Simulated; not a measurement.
Isolated molecules relaxed with PBE0-D4/def2-TZVP; ΔE leaves out vibrations. CBS: MP2 limit from def2 TZ/QZ plus the TZ coupled-cluster correction, frozen cores. This one scheme is used for every species. Functionals use def2-TZVPP. B3LYP here is the variant with VWN-RPA as its local correlation; programs differ in this. Each species was taken in one conformer, which may not be the lowest.

`BC[SiH2][SiH3]` + CH₃SH → `CS[SiH2][SiH3]` + `BC`  (ligand exchange at the Si–C bond)

`BC[SiH2][SiH3]`:

Cartesian coordinates in Å:
```
B 1.373 -0.857 0.923
C -0.040 -0.616 1.460
Si -1.080 -0.286 -0.105
Si -0.089 1.281 -1.536
H 2.124 0.064 0.765
H 1.722 -1.947 0.571
H -0.159 0.288 2.062
H -0.526 -1.470 1.937
H -2.412 0.220 0.327
H -1.290 -1.559 -0.847
H 0.232 2.529 -0.791
H -1.021 1.616 -2.647
H 1.168 0.737 -2.117
```

CH₃SH:

Z-matrix (Å, degrees):
```
C
S 1 1.806
H 1 1.089 2 111.5
H 1 1.089 2 111.5 3 -123.8
H 1 1.090 2 106.2 3 118.1
H 2 1.342 1 97.1 3 61.9
```

`CS[SiH2][SiH3]`:

Z-matrix (Å, degrees):
```
C
S 1 1.816
H 1 1.090 2 111.0
H 1 1.090 2 111.0 3 -122.6
H 1 1.090 2 106.8 3 118.7
Si 2 2.128 1 100.1 3 61.3
Si 6 2.338 2 107.2 1 -179.9
H 6 1.491 2 110.5 1 -59.0
H 6 1.491 2 110.5 1 59.2
H 7 1.486 6 110.2 2 -59.9
H 7 1.488 6 109.4 2 -179.7
H 7 1.486 6 110.2 2 60.6
```

`BC`:

```xyz
7

B     0.094    0.059   -0.872
C    -0.006   -0.090    0.666
H     0.682    0.980   -1.365
H    -0.471   -0.705   -1.603
H     0.808    0.367    1.231
H    -0.910    0.492    0.920
H    -0.196   -1.103    1.023
```

| level | ΔE (kcal/mol) | difference from CCSD(T)/CBS |
| --- | --- | --- |
| r2SCAN-D4 | -10.9 | -0.3 |
| PBE0-D4 | -10.7 | -0.1 |
| B3LYP-D4 | -11.0 | -0.4 |
| ωB97M-V | -10.1 | 0.5 |
| B3LYP | -11.2 | -0.6 |
| MP2/def2-TZVPP | -10.6 | 0.0 |
| CCSD/def2-TZVPP | -9.9 | 0.7 |
| HF/def2-QZVPP | -12.2 | -1.6 |
| SCS-MP2/def2-QZVPP | -11.1 | -0.5 |
| CCSD/CBS(def2) | -10.7 | -0.1 |
| CCSD(T)/CBS | -10.6 | 0 |

Largest T1 diagnostic among the species: 0.012.

In def2-TZVPP, CCSD(T) changes the Hartree–Fock value by +2.6 kcal/mol (the triples alone add +0.1 kcal/mol) and MP2 changes it by +1.7 kcal/mol.

CCSD(T)/CBS has its own doubt, a few kJ/mol and more with outer-core shells, so smaller differences from it don't rank the levels.

Wall-clock times of runs on species here (6 to 13 atoms): PBE0-D4/def2-TZVPP single point (4 runs), 0.35 to 3.6 s each on 2 to 4 threads; r2SCAN-D4/def2-TZVPP single point (4 runs), 0.65 to 5.5 s each on 2 to 4 threads; wB97M-V/def2-TZVPP single point (4 runs), 1.1 to 13 s each on 2 to 4 threads; CCSD(T)/def2-QZVPP single point (2 runs), 6.5 to 14 s each on 2 to 4 threads, plus one NVIDIA H100 GPU for one of the runs; MP2/def2-QZVPP single point (2 runs), 23 to 24 s each on 4 threads; CCSD(T)/def2-TZVPP single point (4 runs), 1.4 s to 2.2 min each on 2 to 4 threads. They ran on various Arm Neoverse and Intel Xeon processors (where recorded). Some hosts and some GPUs were shared with other jobs. The program was a development build.
